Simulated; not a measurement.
def2 core potentials replace the inner electrons of Sn.

All values below come from an electronic-structure code with B3LYP-D3(BJ)/def2-SVP. No frequencies were computed at this level.

Input:
```yaml
crystal:
  periodic: [false, false, false]
  atoms:
    - { symbol: Sn, position_ang: [0.617191, -0.332662, 0.231681] }
    - { symbol: Sn, position_ang: [0.200254, -2.589241, -2.345991] }
    - { symbol: Sn, position_ang: [-1.920209, -0.005845, -2.097851] }
    - { symbol: Sn, position_ang: [-2.060663, -2.506394, 0.129143] }
    - { symbol: O, position_ang: [1.370541, -1.609051, -1.170663] }
    - { symbol: O, position_ang: [-0.665383, 0.825996, -0.97266] }
    - { symbol: O, position_ang: [-0.77594, -1.542119, 1.152629] }
    - { symbol: O, position_ang: [-2.941589, -1.160949, -0.922129] }
    - { symbol: O, position_ang: [-1.009317, -3.497492, -1.158097] }
    - { symbol: O, position_ang: [-0.876132, -1.242134, -3.177549] }
    - { symbol: H, position_ang: [0.974785, -3.58858, -3.386851] }
    - { symbol: H, position_ang: [-2.894757, 0.915339, -3.03776] }
    - { symbol: H, position_ang: [-3.089245, -3.468286, 0.964148] }
    - { symbol: C, position_ang: [1.518157, 1.335507, 1.558637] }
    - { symbol: C, position_ang: [2.044812, 2.361942, 0.613983] }
    - { symbol: C, position_ang: [0.376038, 1.759178, 2.418728] }
    - { symbol: H, position_ang: [2.294917, 0.803036, 2.099646] }
    - { symbol: H, position_ang: [2.45108, 3.189642, 1.198101] }
    - { symbol: H, position_ang: [1.24999, 2.749843, -0.02122] }
    - { symbol: H, position_ang: [2.843369, 1.964101, -0.0092] }
    - { symbol: H, position_ang: [-0.423315, 2.191173, 1.817563] }
    - { symbol: H, position_ang: [-0.01724, 0.926245, 3.001181] }
    - { symbol: H, position_ang: [0.732557, 2.520651, 3.114729] }
basis:
  gaussian: { orbitals: def2-svp }
hamiltonian:
  xc: b3lyp
  dispersion: d3bj
relax:
  max_steps: 150
```

Output:

```
[...]
these checks for a lower state are left out or cut short: starts, cluster_reference, orbital_swaps, neighbouring_geometries, increment
3366 factors; integrals over basis functions are off by at most 3.5e-4 eV
mean field -38881.18934119 eV, -1428.8573536721 hartree, gradient 1.1e-5 eV, S^2 0.000000; 0 other end points of the search recorded, 0 dependent functions left out
reference -38881.18975712 eV, -1428.8573689573 hartree; 82, 82 occupied and 198, 198 virtual orbitals, 3366 factors
relax step   2: F+E_penalty+E_count = -38882.87993767 eV  Δ(F+E_penalty+E_count) = -9.109e-1 eV  max|allowed force component| = 6.703e-1 eV/Å  Δτ_max = 0.1894 Å  (34 SCF iters, accepted)
these checks for a lower state are left out or cut short: starts, cluster_reference, orbital_swaps, neighbouring_geometries, increment
3366 factors; integrals over basis functions are off by at most 3.4e-4 eV
mean field evaluation 32: about -38881.2722 eV, gradient 4.8e-4 eV
mean field -38881.27223950 eV, -1428.8604001289 hartree, gradient 1.9e-5 eV, S^2 0.000000; 0 other end points of the search recorded, 0 dependent functions left out
reference -38881.27265834 eV, -1428.8604155209 hartree; 82, 82 occupied and 198, 198 virtual orbitals, 3366 factors
relax step   3: F+E_penalty+E_count = -38882.94374371 eV  Δ(F+E_penalty+E_count) = -6.381e-2 eV  max|allowed force component| = 2.472e-1 eV/Å  Δτ_max = 0.1861 Å  (34 SCF iters, accepted)
these checks for a lower state are left out or cut short: starts, cluster_reference, orbital_swaps, neighbouring_geometries, increment
3366 factors; integrals over basis functions are off by at most 3.4e-4 eV
mean field -38881.29263995 eV, -1428.8611498316 hartree, gradient 1.2e-5 eV, S^2 0.000000; 0 other end points of the search recorded, 0 dependent functions left out
reference -38881.29305970 eV, -1428.8611652571 hartree; 82, 82 occupied and 198, 198 virtual orbitals, 3366 factors
relax step   4: F+E_penalty+E_count = -38882.96441003 eV  Δ(F+E_penalty+E_count) = -2.067e-2 eV  max|allowed force component| = 9.786e-2 eV/Å  Δτ_max = 0.0434 Å  (36 SCF iters, accepted)
these checks for a lower state are left out or cut short: starts, cluster_reference, orbital_swaps, neighbouring_geometries, increment
3366 factors; integrals over basis functions are off by at most 3.4e-4 eV
mean field -38881.30588077 eV, -1428.8616364226 hartree, gradient 2.3e-5 eV, S^2 0.000000; 0 other end points of the search recorded, 0 dependent functions left out
reference -38881.30630391 eV, -1428.8616519729 hartree; 82, 82 occupied and 198, 198 virtual orbitals, 3366 factors
relax step   5: F+E_penalty+E_count = -38882.97331283 eV  Δ(F+E_penalty+E_count) = -8.903e-3 eV  max|allowed force component| = 3.051e-1 eV/Å  Δτ_max = 0.1443 Å  (33 SCF iters, accepted)
these checks for a lower state are left out or cut short: starts, cluster_reference, orbital_swaps, neighbouring_geometries, increment
3366 factors; integrals over basis functions are off by at most 3.4e-4 eV
mean field -38881.32221794 eV, -1428.8622368025 hartree, gradient 1.1e-5 eV, S^2 0.000000; 0 other end points of the search recorded, 0 dependent functions left out
reference -38881.32264206 eV, -1428.8622523886 hartree; 82, 82 occupied and 198, 198 virtual orbitals, 3366 factors
relax step   6: F+E_penalty+E_count = -38882.98636852 eV  Δ(F+E_penalty+E_count) = -1.306e-2 eV  max|allowed force component| = 1.681e-1 eV/Å  Δτ_max = 0.0570 Å  (35 SCF iters, accepted)
these checks for a lower state are left out or cut short: starts, cluster_reference, orbital_swaps, neighbouring_geometries, increment
3366 factors; integrals over basis functions are off by at most 3.4e-4 eV
mean field -38881.33063078 eV, -1428.8625459688 hartree, gradient 1.2e-5 eV, S^2 0.000000; 0 other end points of the search recorded, 0 dependent functions left out
reference -38881.33105583 eV, -1428.8625615888 hartree; 82, 82 occupied and 198, 198 virtual orbitals, 3366 factors
relax step   7: F+E_penalty+E_count = -38882.99272959 eV  Δ(F+E_penalty+E_count) = -6.361e-3 eV  max|allowed force component| = 1.357e-2 eV/Å  Δτ_max = 0.0699 Å  (35 SCF iters, accepted)
these checks for a lower state are left out or cut short: starts, cluster_reference, orbital_swaps, neighbouring_geometries, increment
3366 factors; integrals over basis functions are off by at most 3.4e-4 eV
mean field evaluation 64: about -38881.1372 eV, gradient 4.2e0 eV
mean field -38881.33748362 eV, -1428.8627978058 hartree, gradient 1.2e-5 eV, S^2 0.000000; 0 other end points of the search recorded, 0 dependent functions left out
reference -38881.33790962 eV, -1428.8628134610 hartree; 82, 82 occupied and 198, 198 virtual orbitals, 3366 factors
relax step   8: F+E_penalty+E_count = -38882.99442970 eV  Δ(F+E_penalty+E_count) = -1.700e-3 eV  max|allowed force component| = 8.259e-2 eV/Å  Δτ_max = 0.0990 Å  (34 SCF iters, accepted)
these checks for a lower state are left out or cut short: starts, cluster_reference, orbital_swaps, neighbouring_geometries, increment
3366 factors; integrals over basis functions are off by at most 3.4e-4 eV
mean field -38881.33834400 eV, -1428.8628294243 hartree, gradient 1.3e-5 eV, S^2 0.000000; 0 other end points of the search recorded, 0 dependent functions left out
reference -38881.33877001 eV, -1428.8628450797 hartree; 82, 82 occupied and 198, 198 virtual orbitals, 3366 factors
relax step   9: F+E_penalty+E_count = -38882.99503293 eV  Δ(F+E_penalty+E_count) = -6.032e-4 eV  max|allowed force component| = 1.254e-1 eV/Å  Δτ_max = 0.0352 Å  (35 SCF iters, accepted)
these checks for a lower state are left out or cut short: starts, cluster_reference, orbital_swaps, neighbouring_geometries, increment
3366 factors; integrals over basis functions are off by at most 3.4e-4 eV
mean field -38881.33856668 eV, -1428.8628376077 hartree, gradient 1.3e-5 eV, S^2 0.000000; 0 other end points of the search recorded, 0 dependent functions left out
reference -38881.33899255 eV, -1428.8628532582 hartree; 82, 82 occupied and 198, 198 virtual orbitals, 3366 factors
relax step  10: F+E_penalty+E_count = -38882.99604359 eV  Δ(F+E_penalty+E_count) = -1.011e-3 eV  max|allowed force component| = 1.963e-2 eV/Å  Δτ_max = 0.0119 Å  (36 SCF iters, accepted)
these checks for a lower state are left out or cut short: starts, cluster_reference, orbital_swaps, neighbouring_geometries, increment
3366 factors; integrals over basis functions are off by at most 3.4e-4 eV
mean field -38881.33844011 eV, -1428.8628329562 hartree, gradient 2.0e-5 eV, S^2 0.000000; 0 other end points of the search recorded, 0 dependent functions left out
reference -38881.33886588 eV, -1428.8628486031 hartree; 82, 82 occupied and 198, 198 virtual orbitals, 3366 factors
relax step  11: F+E_penalty+E_count = -38882.99603926 eV  Δ(F+E_penalty+E_count) = +4.324e-6 eV  max|allowed force component| = 2.699e-2 eV/Å  Δτ_max = 0.0143 Å  (27 SCF iters, rejected (line search))
these checks for a lower state are left out or cut short: starts, cluster_reference, orbital_swaps, neighbouring_geometries, increment
3366 factors; integrals over basis functions are off by at most 3.4e-4 eV
mean field evaluation 96: about -38881.3387 eV, gradient 1.7e-5 eV
mean field -38881.33869962 eV, -1428.8628424930 hartree, gradient 1.7e-5 eV, S^2 0.000000; 0 other end points of the search recorded, 0 dependent functions left out
reference -38881.33912546 eV, -1428.8628581424 hartree; 82, 82 occupied and 198, 198 virtual orbitals, 3366 factors
relax step  12: F+E_penalty+E_count = -38882.99615555 eV  Δ(F+E_penalty+E_count) = -1.120e-4 eV  max|allowed force component| = 3.917e-3 eV/Å  Δτ_max = 0.0072 Å  (27 SCF iters, accepted)
these checks for a lower state are left out or cut short: starts, cluster_reference, orbital_swaps, neighbouring_geometries, increment
3366 factors; integrals over basis functions are off by at most 3.4e-4 eV
mean field -38881.33878617 eV, -1428.8628456738 hartree, gradient 2.2e-5 eV, S^2 0.000000; 0 other end points of the search recorded, 0 dependent functions left out
reference -38881.33921198 eV, -1428.8628613220 hartree; 82, 82 occupied and 198, 198 virtual orbitals, 3366 factors
relax step  13: F+E_penalty+E_count = -38882.99622728 eV  Δ(F+E_penalty+E_count) = -7.172e-5 eV  max|allowed force component| = 1.277e-2 eV/Å  Δτ_max = 0.0153 Å  (27 SCF iters, accepted)
these checks for a lower state are left out or cut short: starts, cluster_reference, orbital_swaps, neighbouring_geometries, increment
3366 factors; integrals over basis functions are off by at most 3.4e-4 eV
mean field -38881.33881091 eV, -1428.8628465828 hartree, gradient 1.7e-5 eV, S^2 0.000000; 0 other end points of the search recorded, 0 dependent functions left out
reference -38881.33923671 eV, -1428.8628622309 hartree; 82, 82 occupied and 198, 198 virtual orbitals, 3366 factors
relax step  14: F+E_penalty+E_count = -38882.99626984 eV  Δ(F+E_penalty+E_count) = -4.256e-5 eV  max|allowed force component| = 1.488e-2 eV/Å  Δτ_max = 0.0128 Å  (27 SCF iters, accepted)
these checks for a lower state are left out or cut short: starts, cluster_reference, orbital_swaps, neighbouring_geometries, increment
3366 factors; integrals over basis functions are off by at most 3.4e-4 eV
mean field -38881.33886187 eV, -1428.8628484558 hartree, gradient 1.3e-5 eV, S^2 0.000000; 0 other end points of the search recorded, 0 dependent functions left out
reference -38881.33928768 eV, -1428.8628641040 hartree; 82, 82 occupied and 198, 198 virtual orbitals, 3366 factors
relax step  15: F+E_penalty+E_count = -38882.99632076 eV  Δ(F+E_penalty+E_count) = -5.092e-5 eV  max|allowed force component| = 9.525e-3 eV/Å  Δτ_max = 0.0190 Å  (35 SCF iters, accepted)
these checks for a lower state are left out or cut short: starts, cluster_reference, orbital_swaps, neighbouring_geometries, increment
3366 factors; integrals over basis functions are off by at most 3.4e-4 eV
mean field -38881.33881849 eV, -1428.8628468616 hartree, gradient 1.3e-5 eV, S^2 0.000000; 0 other end points of the search recorded, 0 dependent functions left out
reference -38881.33924432 eV, -1428.8628625103 hartree; 82, 82 occupied and 198, 198 virtual orbitals, 3366 factors
relax step  16: F+E_penalty+E_count = -38882.99636320 eV  Δ(F+E_penalty+E_count) = -4.245e-5 eV  max|allowed force component| = 5.465e-3 eV/Å  Δτ_max = 0.0174 Å  (35 SCF iters, accepted)
these checks for a lower state are left out or cut short: starts, cluster_reference, orbital_swaps, neighbouring_geometries, increment
3366 factors; integrals over basis functions are off by at most 3.4e-4 eV
mean field evaluation 128: about -38881.3388 eV, gradient 2.1e-5 eV
mean field -38881.33880988 eV, -1428.8628465449 hartree, gradient 2.1e-5 eV, S^2 0.000000; 0 other end points of the search recorded, 0 dependent functions left out
reference -38881.33923569 eV, -1428.8628621934 hartree; 82, 82 occupied and 198, 198 virtual orbitals, 3366 factors
relax step  17: F+E_penalty+E_count = -38882.99640528 eV  Δ(F+E_penalty+E_count) = -4.208e-5 eV  max|allowed force component| = 8.939e-3 eV/Å  Δτ_max = 0.0164 Å  (27 SCF iters, accepted)
3366 factors; integrals over basis functions are off by at most 3.4e-4 eV
mean field -38881.33880988 eV, -1428.8628465449 hartree, gradient 2.1e-5 eV, S^2 0.000000; 1 other end points of the search recorded, 0 dependent functions left out
reference -38881.33923569 eV, -1428.8628621934 hartree; 82, 82 occupied and 198, 198 virtual orbitals, 3366 factors
Total energy: -38882.99683110 eV, -1428.9237777010 hartree
Atom 0 at     0.262802    -0.113808     0.219832 Å, force     0.003084    -0.001434    -0.001855 eV/Å
Atom 1 at     0.353475    -2.460423    -2.290783 Å, force     0.000257     0.000552     0.001873 eV/Å
Atom 2 at    -2.143129    -0.118776    -2.241263 Å, force     0.000504    -0.000935     0.001001 eV/Å
Atom 3 at    -2.092276    -2.614909     0.100981 Å, force     0.002412     0.000915     0.001416 eV/Å
Atom 4 at     1.324495    -1.261437    -1.032792 Å, force    -0.001382    -0.000114    -0.000676 eV/Å
Atom 5 at    -0.981972     0.897117    -0.986767 Å, force    -0.000229    -0.001186     0.000073 eV/Å
Atom 6 at    -0.933806    -1.405050     1.176631 Å, force    -0.000388    -0.000565    -0.001304 eV/Å
Atom 7 at    -3.141697    -1.402437    -1.085056 Å, force    -0.000172     0.001047    -0.000158 eV/Å
Atom 8 at    -0.838822    -3.560341    -1.129722 Å, force     0.000112     0.000192     0.000087 eV/Å
Atom 9 at    -0.886356    -1.259733    -3.290366 Å, force    -0.000963     0.000655    -0.000346 eV/Å
Atom 10 at     1.366927    -3.384879    -3.296462 Å, force    -0.000429    -0.000082    -0.000312 eV/Å
Atom 11 at    -3.151605     0.848994    -3.210672 Å, force    -0.000364     0.000344    -0.000036 eV/Å
Atom 12 at    -3.057657    -3.664239     1.028353 Å, force     0.000105    -0.000293     0.000114 eV/Å
Atom 13 at     1.407147     1.220201     1.486836 Å, force    -0.003482     0.003290    -0.000688 eV/Å
Atom 14 at     2.160012     2.217723     0.605198 Å, force    -0.003599    -0.004871     0.008939 eV/Å
Atom 15 at     0.467751     1.878250     2.498319 Å, force     0.008594     0.003538    -0.005040 eV/Å
Atom 16 at     2.118475     0.556519     2.004231 Å, force    -0.003235     0.003053    -0.003248 eV/Å
Atom 17 at     2.758524     2.899244     1.235122 Å, force     0.001200    -0.000565    -0.000654 eV/Å
Atom 18 at     1.466081     2.836094     0.013665 Å, force     0.000413    -0.002091     0.001607 eV/Å
Atom 19 at     2.847232     1.716161    -0.093780 Å, force    -0.003625     0.001212     0.004751 eV/Å
Atom 20 at    -0.291266     2.500490     1.997282 Å, force     0.000860    -0.002288    -0.000177 eV/Å
Atom 21 at    -0.057662     1.137055     3.119969 Å, force     0.002396     0.001579    -0.004897 eV/Å
Atom 22 at     1.043226     2.538085     3.171444 Å, force    -0.002068    -0.001952    -0.000470 eV/Å
Dipole moment:     0.226786     0.279228     0.255544 e Å
```

Cost: very roughly 13 core-minutes.
